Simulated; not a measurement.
The numbers below are computed, except where a source is named.
I V, 49 electrons, occupied as [Kr] 4d10 5s2 5p1.

Code: a radial shooting solver on a logarithmic mesh with Libxc functionals. Model: non-relativistic Kohn-Sham, Tao-Mo meta-GGA, spin-unpolarised, spherical densities, point nucleus; meta-GGA in the generalised Kohn-Sham scheme; relativity is left out, which matters for an element this heavy.

Energy parts (eV):
| part | energy |
|---|---|
| total | -188183.291 |
| kinetic | 188119.479 |
| electron-nucleus | -444560.634 |
| Hartree | 72986.669 |
| exchange-correlation | -4728.805 |

Orbitals (lengths in bohr, moments of r in powers of bohr; r(max) is where P^2 peaks):
orbital  occ.  eigenvalue (eV)   r(max)
1s          2        -31719.46  0.01899
2s          2        -4817.055   0.1049
2p          6        -4525.371  0.08205
3s          2        -1007.611   0.2984
3p          6        -885.3098   0.2852
3d         10        -660.0138   0.2326
4s          2        -212.7007   0.7076
4p          6        -169.8893   0.7269
4d         10         -97.1141   0.7732
5s          2         -55.2043    1.701
5p          1         -44.2234    1.866

The highest occupied level is 5p at -44.223 eV. Summed over all electrons, <r^2> = 29.76 bohr^2, which gives a Langevin (diamagnetic) susceptibility term of -23.6 x 10^-6 cm^3/mol. The density falls to 0.001 e/bohr^3 at r = 3.44 bohr.

Cost: the calculation behind this took 0.1 s of wall time on one thread (processor not recorded).
